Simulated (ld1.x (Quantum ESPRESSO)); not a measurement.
Building the PAW potential for rubidium (Rb) (BP86, scalar-relativistic).

- Element: Rb (Z = 37)
- Generator: ld1.x (Quantum ESPRESSO) 7.5
- Type: PAW
- Functional: BP86
- Relativity: scalar-relativistic
- Frozen core: [Kr]
- Valence charge: 1
- Reference configuration: 4d0.5 5s0.5 5p0
- Partial waves: 5s (bound): rcut 3.30, rcutus 4.60 bohr; 5s channel at 5.15 Ry: rcut 3.30, rcutus 4.60 bohr; 5p (bound, empty): rcut 2.80, rcutus 3.65 bohr; 5p channel at 1.45 Ry: rcut 2.80, rcutus 3.65 bohr; 4d (bound): rcut 3.35, rcutus 4.60 bohr; 4d channel at 5.05 Ry: rcut 3.35, rcutus 4.60 bohr
- Local potential: all-electron potential smoothed inside 4.35 bohr (lloc = -1)
- Core correction: Bessel-smoothed model core inside 3.50 bohr
- Augmentation charge: BESSEL, radius 2.05 bohr

(1) Is a potential produced?

Results:

(1) No. ld1.x (Quantum ESPRESSO) 7.5 stopped with "new_paw_hamiltonian: negative rho": the spherical valence density built from the smooth waves and the augmentation charge turned negative at some radius.

Run time: the calculation behind this lasted 0.22 s of wall time on one thread (processor not recorded).
